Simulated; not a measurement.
The numbers below are computed, except where a source is named.
All-electron atom: Ac3+ in [Rn] (the NIST ground configuration). Level of theory: non-relativistic Kohn-Sham, LDA (Slater exchange, Perdew-Wang correlation), spin-polarised, spherical densities, point nucleus; relativity is left out, which matters for an element this heavy (a radial shooting solver on a logarithmic mesh with Libxc functionals).

Normalised radial functions P(r) = r R(r), r in bohr:

```
   r/bohr * 5p, o 6s (the largest magnitude, 1.22, reaches the edge; | marks zero, & curves that meet)
  0.00248                             *o
 0.003334                             * o
 0.004447                             |*o
 0.005979                             |*o
 0.008039                             | &
  0.01081                             | o*
  0.01453                             | o *
  0.01954                             |o    *
  0.02627                            o|       *
  0.03531                          o  |       *
  0.04748                         o   |      *
  0.06383                          o  | *
  0.08582                       *     |o
   0.1154                  *          |    o
   0.1539                    *        |    o
   0.2069                            o|   *
   0.2782                      o      |               *
    0.374                        o    |           *
   0.5028                    *        |     o
    0.676  *                          |          o
   0.9089  *                          | o
    1.222              *o             |
    1.643         o              *    |
    2.209              o             *|
     2.97                       o     *
    3.993                            o*
    5.368                             &
```

5p: eigenvalue -186.41 eV, 3 radial nodes at r = 0.0684, 0.191, 0.450 bohr, <r> = 0.841 bohr, 90 % of the charge inside 1.20 bohr. 6s: eigenvalue -53.356 eV, 5 radial nodes at r = 0.0216, 0.0799, 0.197, 0.429, 0.938 bohr, <r> = 1.77 bohr, 90 % of the charge inside 2.51 bohr.

Cost: the calculation behind this took 0.26 s (wall time) on one thread (processor not recorded).
